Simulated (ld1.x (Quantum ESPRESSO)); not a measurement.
# Logarithmic derivatives: Th (Z = 90), TM

ld1.x (Quantum ESPRESSO) 7.5 input, shortened:

```
&input
   title='Th', zed=90., rel=1, dft='PZ', iswitch=3,
   config='[Rn] 5f0 6d2 7s2 7p0'
 /
 &inputp
   pseudotype=2, tm=.true., lloc=0,
   nlcc=.false.
 /
4
7P  2  1   0.00   0.00  3.65  3.65  0.0
6D  3  2   2.00   0.00  4.20  4.20  0.0
5F  4  3   0.00   0.00  1.55  1.55  0.0
7S  1  0   2.00   0.00  3.35  3.35  0.0
 &test
   configts(1)='5f0 6d2 7s2 7p0'
 /
```

The phase is arctan(r·u′/u) with u = r·R(r), unwrapped; energies in Ry, scanned from -2 to 5 Ry. A pole is an energy at which the radial function vanishes at the test radius. The pseudo phase is shifted by a multiple of π to meet the all-electron one at the reference energy, and phase errors are pseudo minus all-electron; the curves can meet again beyond the range given. Levels narrower than the energy grid can be missing from the lists of poles.

```tsv
channel	radius (bohr)	reference energy (Ry)	poles, all-electron	poles, pseudo	unbroken range about the reference energy with phases within 0.05 rad	phase error 1 Ry above the reference energy (rad)
s	4.57	-0.34	0.13, 3.08	0.12, 2.20, 4.49	below 0.8	-0.031
p	4.57	-0.10	-1.71, 0.87, 4.11	0.72, 3.35	-1.7 to 0.8	-0.060
d	4.57	-0.24	-0.07, 2.14	-0.07, 2.43	below 0.6	+0.182
f	4.57	-0.29	-0.28, 1.49, 4.16	-0.28, 1.98	below 0.2	+0.658
```

Phases in the f channel:

```csv
E (Ry),all-electron,pseudo
-2.00,1.423,1.424
-1.76,1.415,1.415
-1.52,1.404,1.405
-1.28,1.391,1.392
-1.04,1.375,1.375
-0.80,1.352,1.353
-0.56,1.314,1.317
-0.32,0.918,0.930
-0.08,-1.865,-1.855
0.16,-1.992,-1.961
0.40,-2.288,-2.163
0.64,-3.385,-2.779
0.88,-4.311,-3.942
1.12,-4.561,-4.391
1.36,-4.670,-4.553
1.60,-4.742,-4.635
1.84,-4.805,-4.688
2.08,-4.884,-4.729
2.32,-5.026,-4.764
2.56,-5.515,-4.800
2.80,-7.113,-4.842
3.04,-7.570,-4.900
3.28,-7.701,-4.999
3.52,-7.765,-5.233
3.76,-7.806,-6.124
4.00,-7.836,-7.260
4.24,-7.862,-7.559
4.48,-7.886,-7.671
4.72,-7.912,-7.730
4.96,-7.944,-7.768
```

The run behind this needed 2.9 s of wall time on one thread (processor not recorded).
